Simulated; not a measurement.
def2 core potentials replace the inner electrons of Sn. The geometry has C3 symmetry (within 0.05 Å) and had no frequency check at the DFT level, so a distortion to lower symmetry isn't ruled out.

Species: adamantane-like cage (HSn)3(methylSn)S6 (charge 0, multiplicity 1).

Level of theory: PBE0-D3(BJ)/def2-SVP run with an electronic-structure code. No frequencies were computed at this level.

Input:
```yaml
crystal:
  periodic: [false, false, false]
  atoms:
    - { symbol: Sn, position_ang: [0.889503, 0.887501, 0.887093] }
    - { symbol: Sn, position_ang: [0.84095, -1.89917, -1.895913] }
    - { symbol: Sn, position_ang: [-1.893632, 0.840769, -1.89959] }
    - { symbol: Sn, position_ang: [-1.898128, -1.894807, 0.83953] }
    - { symbol: S, position_ang: [2.312812, -0.528418, -0.536527] }
    - { symbol: S, position_ang: [-0.533031, 2.311582, -0.528892] }
    - { symbol: S, position_ang: [-0.52601, -0.536125, 2.310669] }
    - { symbol: S, position_ang: [-3.375882, -0.52683, -0.532434] }
    - { symbol: S, position_ang: [-0.531814, -3.3769, -0.529178] }
    - { symbol: S, position_ang: [-0.527485, -0.532703, -3.377884] }
    - { symbol: H, position_ang: [1.82616, -2.899669, -2.890273] }
    - { symbol: H, position_ang: [-2.887767, 1.826461, -2.899639] }
    - { symbol: H, position_ang: [-2.898221, -2.88863, 1.825499] }
    - { symbol: C, position_ang: [2.154924, 2.157821, 2.160064] }
    - { symbol: H, position_ang: [2.281234, 1.660645, 3.113684] }
    - { symbol: H, position_ang: [1.656551, 3.110645, 2.287753] }
    - { symbol: H, position_ang: [3.109735, 2.287929, 1.666236] }
basis:
  gaussian: { orbitals: def2-svp }
hamiltonian:
  xc: pbe0
  dispersion: d3bj
relax:
  max_steps: 150
```

Output:

```
[...]
2981 factors; integrals over basis functions are off by at most 2.9e-4 eV
mean field evaluation 64: about -89437.7413 eV, gradient 2.0e-4 eV
mean field -89437.74128455 eV, -3286.7763691286 hartree, gradient 1.6e-5 eV, S^2 0.000000; 0 other end points of the search recorded, 0 dependent functions left out
reference -89437.74133238 eV, -3286.7763708864 hartree; 98, 98 occupied and 158, 158 virtual orbitals, 2981 factors
relax step   8: F+E_penalty+E_count = -89438.92452946 eV  Δ(F+E_penalty+E_count) = -3.418e-4 eV  max|allowed force component| = 5.231e-2 eV/Å  Δτ_max = 0.0274 Å  (31 SCF iters, accepted)
these checks for a lower state are left out or cut short: starts, cluster_reference, orbital_swaps, neighbouring_geometries, increment
2981 factors; integrals over basis functions are off by at most 2.8e-4 eV
mean field -89437.74178094 eV, -3286.7763873708 hartree, gradient 1.6e-5 eV, S^2 0.000000; 0 other end points of the search recorded, 0 dependent functions left out
reference -89437.74182879 eV, -3286.7763891294 hartree; 98, 98 occupied and 158, 158 virtual orbitals, 2981 factors
relax step   9: F+E_penalty+E_count = -89438.92492615 eV  Δ(F+E_penalty+E_count) = -3.967e-4 eV  max|allowed force component| = 6.113e-2 eV/Å  Δτ_max = 0.0545 Å  (30 SCF iters, accepted)
these checks for a lower state are left out or cut short: starts, cluster_reference, orbital_swaps, neighbouring_geometries, increment
2981 factors; integrals over basis functions are off by at most 2.7e-4 eV
mean field -89437.73922218 eV, -3286.7762933382 hartree, gradient 1.7e-5 eV, S^2 0.000000; 0 other end points of the search recorded, 0 dependent functions left out
reference -89437.73926998 eV, -3286.7762950947 hartree; 98, 98 occupied and 158, 158 virtual orbitals, 2981 factors
relax step  10: F+E_penalty+E_count = -89438.92303811 eV  Δ(F+E_penalty+E_count) = +1.888e-3 eV  max|allowed force component| = 1.048e-1 eV/Å  Δτ_max = 0.0648 Å  (30 SCF iters, rejected (line search))
these checks for a lower state are left out or cut short: starts, cluster_reference, orbital_swaps, neighbouring_geometries, increment
2981 factors; integrals over basis functions are off by at most 2.8e-4 eV
mean field -89437.74187354 eV, -3286.7763907739 hartree, gradient 1.6e-5 eV, S^2 0.000000; 0 other end points of the search recorded, 0 dependent functions left out
reference -89437.74192138 eV, -3286.7763925318 hartree; 98, 98 occupied and 158, 158 virtual orbitals, 2981 factors
relax step  11: F+E_penalty+E_count = -89438.92514991 eV  Δ(F+E_penalty+E_count) = -2.238e-4 eV  max|allowed force component| = 5.352e-2 eV/Å  Δτ_max = 0.0284 Å  (31 SCF iters, accepted)
these checks for a lower state are left out or cut short: starts, cluster_reference, orbital_swaps, neighbouring_geometries, increment
2981 factors; integrals over basis functions are off by at most 2.7e-4 eV
mean field -89437.74237030 eV, -3286.7764090294 hartree, gradient 1.6e-5 eV, S^2 0.000000; 0 other end points of the search recorded, 0 dependent functions left out
reference -89437.74241817 eV, -3286.7764107884 hartree; 98, 98 occupied and 158, 158 virtual orbitals, 2981 factors
relax step  12: F+E_penalty+E_count = -89438.92561496 eV  Δ(F+E_penalty+E_count) = -4.650e-4 eV  max|allowed force component| = 3.167e-3 eV/Å  Δτ_max = 0.0254 Å  (31 SCF iters, accepted)
these checks for a lower state are left out or cut short: starts, cluster_reference, orbital_swaps, neighbouring_geometries, increment
2981 factors; integrals over basis functions are off by at most 2.7e-4 eV
mean field evaluation 96: about -89437.6224 eV, gradient 1.9e0 eV
mean field -89437.74252005 eV, -3286.7764145325 hartree, gradient 1.6e-5 eV, S^2 0.000000; 0 other end points of the search recorded, 0 dependent functions left out
reference -89437.74256794 eV, -3286.7764162927 hartree; 98, 98 occupied and 158, 158 virtual orbitals, 2981 factors
relax step  13: F+E_penalty+E_count = -89438.92574033 eV  Δ(F+E_penalty+E_count) = -1.254e-4 eV  max|allowed force component| = 6.091e-2 eV/Å  Δτ_max = 0.0548 Å  (30 SCF iters, accepted)
these checks for a lower state are left out or cut short: starts, cluster_reference, orbital_swaps, neighbouring_geometries, increment
2981 factors; integrals over basis functions are off by at most 2.7e-4 eV
mean field -89437.74280306 eV, -3286.7764249328 hartree, gradient 1.6e-5 eV, S^2 0.000000; 0 other end points of the search recorded, 0 dependent functions left out
reference -89437.74285095 eV, -3286.7764266928 hartree; 98, 98 occupied and 158, 158 virtual orbitals, 2981 factors
relax step  14: F+E_penalty+E_count = -89438.92607304 eV  Δ(F+E_penalty+E_count) = -3.327e-4 eV  max|allowed force component| = 2.659e-2 eV/Å  Δτ_max = 0.0209 Å  (31 SCF iters, accepted)
these checks for a lower state are left out or cut short: starts, cluster_reference, orbital_swaps, neighbouring_geometries, increment
2981 factors; integrals over basis functions are off by at most 2.7e-4 eV
mean field -89437.74300955 eV, -3286.7764325215 hartree, gradient 1.6e-5 eV, S^2 0.000000; 0 other end points of the search recorded, 0 dependent functions left out
reference -89437.74305744 eV, -3286.7764342813 hartree; 98, 98 occupied and 158, 158 virtual orbitals, 2981 factors
relax step  15: F+E_penalty+E_count = -89438.92630693 eV  Δ(F+E_penalty+E_count) = -2.339e-4 eV  max|allowed force component| = 1.605e-2 eV/Å  Δτ_max = 0.0359 Å  (31 SCF iters, accepted)
these checks for a lower state are left out or cut short: starts, cluster_reference, orbital_swaps, neighbouring_geometries, increment
2981 factors; integrals over basis functions are off by at most 2.6e-4 eV
mean field -89437.74286289 eV, -3286.7764271316 hartree, gradient 1.6e-5 eV, S^2 0.000000; 0 other end points of the search recorded, 0 dependent functions left out
reference -89437.74291075 eV, -3286.7764288905 hartree; 98, 98 occupied and 158, 158 virtual orbitals, 2981 factors
relax step  16: F+E_penalty+E_count = -89438.92619285 eV  Δ(F+E_penalty+E_count) = +1.141e-4 eV  max|allowed force component| = 5.988e-2 eV/Å  Δτ_max = 0.0724 Å  (30 SCF iters, rejected (line search))
these checks for a lower state are left out or cut short: starts, cluster_reference, orbital_swaps, neighbouring_geometries, increment
2981 factors; integrals over basis functions are off by at most 2.6e-4 eV
mean field evaluation 128: about -89437.7429 eV, gradient 7.3e-4 eV
mean field -89437.74291036 eV, -3286.7764288761 hartree, gradient 1.6e-5 eV, S^2 0.000000; 0 other end points of the search recorded, 0 dependent functions left out
reference -89437.74295828 eV, -3286.7764306372 hartree; 98, 98 occupied and 158, 158 virtual orbitals, 2981 factors
relax step  17: F+E_penalty+E_count = -89438.92592566 eV  Δ(F+E_penalty+E_count) = +3.813e-4 eV  max|allowed force component| = 3.634e-2 eV/Å  Δτ_max = 0.0354 Å  (31 SCF iters, rejected (line search))
these checks for a lower state are left out or cut short: starts, cluster_reference, orbital_swaps, neighbouring_geometries, increment
2981 factors; integrals over basis functions are off by at most 2.6e-4 eV
mean field -89437.74310238 eV, -3286.7764359328 hartree, gradient 1.8e-5 eV, S^2 0.000000; 0 other end points of the search recorded, 0 dependent functions left out
reference -89437.74315026 eV, -3286.7764376924 hartree; 98, 98 occupied and 158, 158 virtual orbitals, 2981 factors
relax step  18: F+E_penalty+E_count = -89438.92642070 eV  Δ(F+E_penalty+E_count) = -1.138e-4 eV  max|allowed force component| = 2.559e-3 eV/Å  Δτ_max = 0.0172 Å  (24 SCF iters, accepted)
these checks for a lower state are left out or cut short: starts, cluster_reference, orbital_swaps, neighbouring_geometries, increment
2981 factors; integrals over basis functions are off by at most 2.6e-4 eV
mean field -89437.74326973 eV, -3286.7764420827 hartree, gradient 1.6e-5 eV, S^2 0.000000; 0 other end points of the search recorded, 0 dependent functions left out
reference -89437.74331760 eV, -3286.7764438419 hartree; 98, 98 occupied and 158, 158 virtual orbitals, 2981 factors
relax step  19: F+E_penalty+E_count = -89438.92658242 eV  Δ(F+E_penalty+E_count) = -1.617e-4 eV  max|allowed force component| = 2.268e-2 eV/Å  Δτ_max = 0.0505 Å  (30 SCF iters, accepted)
these checks for a lower state are left out or cut short: starts, cluster_reference, orbital_swaps, neighbouring_geometries, increment
2981 factors; integrals over basis functions are off by at most 2.6e-4 eV
mean field -89437.74337580 eV, -3286.7764459807 hartree, gradient 1.6e-5 eV, S^2 0.000000; 0 other end points of the search recorded, 0 dependent functions left out
reference -89437.74342366 eV, -3286.7764477396 hartree; 98, 98 occupied and 158, 158 virtual orbitals, 2981 factors
relax step  20: F+E_penalty+E_count = -89438.92666726 eV  Δ(F+E_penalty+E_count) = -8.484e-5 eV  max|allowed force component| = 2.268e-2 eV/Å  Δτ_max = 0.0258 Å  (31 SCF iters, accepted)
these checks for a lower state are left out or cut short: starts, cluster_reference, orbital_swaps, neighbouring_geometries, increment
2981 factors; integrals over basis functions are off by at most 2.6e-4 eV
mean field -89437.74342788 eV, -3286.7764478946 hartree, gradient 9.7e-6 eV, S^2 0.000000; 0 other end points of the search recorded, 0 dependent functions left out
reference -89437.74347573 eV, -3286.7764496533 hartree; 98, 98 occupied and 158, 158 virtual orbitals, 2981 factors
relax step  21: F+E_penalty+E_count = -89438.92673110 eV  Δ(F+E_penalty+E_count) = -6.384e-5 eV  max|allowed force component| = 8.002e-3 eV/Å  Δτ_max = 0.0074 Å  (24 SCF iters, accepted)
these checks for a lower state are left out or cut short: starts, cluster_reference, orbital_swaps, neighbouring_geometries, increment
2981 factors; integrals over basis functions are off by at most 2.6e-4 eV
mean field evaluation 160: about -89437.7435 eV, gradient 2.0e-4 eV
mean field -89437.74348779 eV, -3286.7764500965 hartree, gradient 1.6e-5 eV, S^2 0.000000; 0 other end points of the search recorded, 0 dependent functions left out
reference -89437.74353565 eV, -3286.7764518551 hartree; 98, 98 occupied and 158, 158 virtual orbitals, 2981 factors
relax step  22: F+E_penalty+E_count = -89438.92680627 eV  Δ(F+E_penalty+E_count) = -7.517e-5 eV  max|allowed force component| = 1.433e-2 eV/Å  Δτ_max = 0.0318 Å  (31 SCF iters, accepted)
these checks for a lower state are left out or cut short: starts, cluster_reference, orbital_swaps, neighbouring_geometries, increment
2981 factors; integrals over basis functions are off by at most 2.6e-4 eV
mean field -89437.74354074 eV, -3286.7764520423 hartree, gradient 1.6e-5 eV, S^2 0.000000; 0 other end points of the search recorded, 0 dependent functions left out
reference -89437.74358863 eV, -3286.7764538021 hartree; 98, 98 occupied and 158, 158 virtual orbitals, 2981 factors
relax step  23: F+E_penalty+E_count = -89438.92661488 eV  Δ(F+E_penalty+E_count) = +1.914e-4 eV  max|allowed force component| = 2.586e-2 eV/Å  Δτ_max = 0.0341 Å  (31 SCF iters, rejected (line search))
these checks for a lower state are left out or cut short: starts, cluster_reference, orbital_swaps, neighbouring_geometries, increment
2981 factors; integrals over basis functions are off by at most 2.6e-4 eV
mean field -89437.74349216 eV, -3286.7764502571 hartree, gradient 8.3e-6 eV, S^2 0.000000; 0 other end points of the search recorded, 0 dependent functions left out
reference -89437.74354002 eV, -3286.7764520157 hartree; 98, 98 occupied and 158, 158 virtual orbitals, 2981 factors
relax step  24: F+E_penalty+E_count = -89438.92685186 eV  Δ(F+E_penalty+E_count) = -4.559e-5 eV  max|allowed force component| = 4.104e-3 eV/Å  Δτ_max = 0.0166 Å  (24 SCF iters, accepted)
2981 factors; integrals over basis functions are off by at most 2.6e-4 eV
mean field evaluation 192: about -89437.7435 eV, gradient 3.3e-4 eV
mean field -89437.74349216 eV, -3286.7764502571 hartree, gradient 8.3e-6 eV, S^2 0.000000; 1 other end points of the search recorded, 0 dependent functions left out
reference -89437.74354002 eV, -3286.7764520157 hartree; 98, 98 occupied and 158, 158 virtual orbitals, 2981 factors
Total energy: -89438.92689971 eV, -3286.8199396822 hartree
Atom 0 at     0.847963     0.848325     0.848776 Å, force     0.001228     0.001700     0.003008 eV/Å
Atom 1 at     0.839682    -1.881612    -1.821993 Å, force    -0.000678    -0.001326    -0.000420 eV/Å
Atom 2 at    -1.821134     0.838682    -1.882619 Å, force    -0.000848    -0.000305    -0.001514 eV/Å
Atom 3 at    -1.881829    -1.822050     0.837375 Å, force    -0.002163    -0.001201     0.000951 eV/Å
Atom 4 at     2.328049    -0.539591    -0.475386 Å, force     0.000024    -0.000438    -0.000669 eV/Å
Atom 5 at    -0.476310     2.327814    -0.539708 Å, force    -0.000322    -0.000266    -0.000680 eV/Å
Atom 6 at    -0.540864    -0.476432     2.327554 Å, force    -0.000377    -0.000733    -0.001322 eV/Å
Atom 7 at    -3.343582    -0.477428    -0.542024 Å, force     0.000877     0.000112     0.000518 eV/Å
Atom 8 at    -0.539679    -3.343853    -0.477872 Å, force     0.001012     0.000871    -0.000215 eV/Å
Atom 9 at    -0.475718    -0.540106    -3.344223 Å, force     0.000316     0.000820     0.000690 eV/Å
Atom 10 at     1.818293    -2.891136    -2.788030 Å, force     0.000902    -0.000208     0.000100 eV/Å
Atom 11 at    -2.786935     1.816762    -2.892884 Å, force    -0.000018     0.000862    -0.000111 eV/Å
Atom 12 at    -2.891924    -2.788598     1.814915 Å, force    -0.000277     0.000015     0.000630 eV/Å
Atom 13 at     2.077451     2.078688     2.080339 Å, force     0.002662     0.002731     0.001640 eV/Å
Atom 14 at     2.642651     1.437917     2.770407 Å, force    -0.002560     0.003421    -0.003870 eV/Å
Atom 15 at     1.436225     2.768355     2.645528 Å, force     0.003632    -0.004104    -0.002598 eV/Å
Atom 16 at     2.767561     2.644365     1.440043 Å, force    -0.003408    -0.001948     0.003862 eV/Å
Dipole moment:     0.174213     0.174085     0.173834 e Å
```

Cost: about 21 core-minutes (a rough figure).
